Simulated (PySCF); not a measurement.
**CH12GeSi3**

CH12GeSi3 is a small molecule, neutral, singlet. The structure, one conformer, was relaxed in the gas phase by PBE0-D3(BJ)/def2-SVP. No frequency run checks that it is a minimum.

SMILES: [SiH3]C[SiH]([SiH3])[GeH3]

```tsv
atom	x (Å)	y (Å)	z (Å)
Si1	0.409	-0.710	0.652
Si2	0.485	1.366	1.746
C3	-1.299	-1.045	-0.092
Si4	-1.901	0.241	-1.326
Ge5	2.100	-0.725	-1.033
H6	0.745	-1.776	1.652
H7	0.435	2.486	0.756
H8	-0.665	1.519	2.693
H9	1.761	1.475	2.519
H10	-1.276	-2.031	-0.587
H11	-2.029	-1.115	0.732
H12	-0.947	0.341	-2.474
H13	-3.251	-0.118	-1.858
H14	-1.987	1.582	-0.670
H15	2.061	0.570	-1.867
H16	3.494	-0.837	-0.387
H17	1.914	-1.918	-1.993
```

Shieldings: GIAO PBE0/pcSseg-1. Shifts are against computed references at the same level: C TMS (σ 184.4 ppm), H TMS (σ 31.27 ppm), Si TMS (σ 352.0 ppm). Core levels by delta-SCF with SCAN, pcX-2 on the ionised atom and pcseg-1 elsewhere, spin-free X2C (2p3/2 is the spin-free 2p value less a third of a first-order spin-orbit splitting); from the vacuum level, for chosen atoms.

Give the NMR and core-level values of the distinct atoms.


```tsv
atoms	bonded to	σ (ppm)	δ (ppm)	core level (eV)
Si1	1 C + 1 Ge + 1 Si + 1 H	420.6	-68.6	2p3/2 106.10
Si2	1 Si + 3 H	455.8	-103.8	2p3/2 106.32
C3	2 Si + 2 H	198.1	-13.7	1s 289.92
Si4	1 C + 3 H	421.5	-69.5	2p3/2 106.67
Ge5	1 Si + 3 H	1665.1	-	-
H6	1 Si	26.97	4.29	-
H7 H8 H9	1 Si	27.64	3.63	-
H10	1 C	31.12	0.15	-
H11	1 C	31.15	0.12	-
H12 H13 H14	1 Si	27.32	3.95	-
H15 H16 H17	1 Ge	27.68	3.59	-
```

Values are those of this one static structure, with the three H of a rotating XH3 group averaged; atoms that internal rotation interchanges would show their mean in an NMR spectrum.

Which of Si1, Si2, Si4 holds its core electrons tightest, and by how much against the loosest?

Si4 (bonded to 1 C + 3 H), by 0.56 eV over Si1 (bonded to 1 C + 1 Ge + 1 Si + 1 H).

By CAM-B3LYP/def2-SVPD (TDDFT singlets, Tamm-Dancoff triplets, ionisation by delta-SCF), where does absorption start, and what does vertical ionisation take?

The lowest singlet lies at 6.53 eV (f 0.050), the strongest of the first 6 at 7.49 eV (f 0.293), the lowest triplet at 5.82 eV; vertical ionisation takes 9.55 eV.

Shieldings and excitations lack spin-orbit coupling, which matters at and next to atoms heavier than Zn.

Timing: 3 timed runs behind this (inputs of 17 atoms) took 33 s to 4.9 min of wall time each, on one thread of Arm Neoverse V2. Of these: PBE0/pcSseg-1 NMR shielding, 33 s; TDDFT CAM-B3LYP/def2-SVPD, 4.9 min. Each time covers all that its run computed. The hosts were shared, so the times are rough.
